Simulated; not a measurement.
Results of a calculation; reference values are marked as such.
Gd21+, 43 electrons, occupied as [Kr] 4d6.75 5p0.25 (fractional occupations, a model configuration). Code: a radial shooting solver on a logarithmic mesh with Libxc functionals. Model: scalar-relativistic Kohn-Sham, LDA (Slater exchange, Perdew-Zunger correlation), spin-polarised, spherical densities, point nucleus; open shells are filled with parallel spins first (spin-orbit coupling, left out, can overturn this in heavy ions).

Local quantities along the radius. ELF = 1/(1 + alpha^2) is the electron localisation function; alpha = (tau - tau_W)/tau_unif compares the Pauli kinetic energy density with that of the uniform gas (summed over spins). tau is taken from the large components.

```
   r/bohr * ELF (the largest magnitude, 0.999, reaches the edge; | marks zero)
  0.00116 |                                                      *
 0.001511 |                                                      *
 0.001967 |                                                      *
 0.002562 |                                                      *
 0.003336 |                                                      *
 0.004343 |                                                      *
 0.005656 |                                                      *
 0.007364 |                                                      *
 0.009589 |                                                     *
  0.01249 |                                                    *
  0.01626 |                                               *
  0.02117 |                                  *
  0.02735 |                    *
  0.03561 |                  *
  0.04637 |                             *
  0.06038 |                                       *
  0.07862 |                                     *
   0.1024 |                       *
   0.1333 |                   *
   0.1736 |                                  *
    0.226 |                                        *
   0.2943 |                      *
   0.3832 |             *
    0.499 |                                       *
   0.6446 |                                          *
   0.8394 |                       *
    1.093 |  *
    1.423 |*
    1.853 *
    2.413 *
```

On this mesh the ELF has minima near r = 0.031, 0.12, 0.33 bohr, which separate the shells, and maxima near 0.069 (0.74), 0.23 (0.75), 0.57 (0.80).

Cost: the run behind this took 0.3 s of wall time on one thread (processor not recorded).
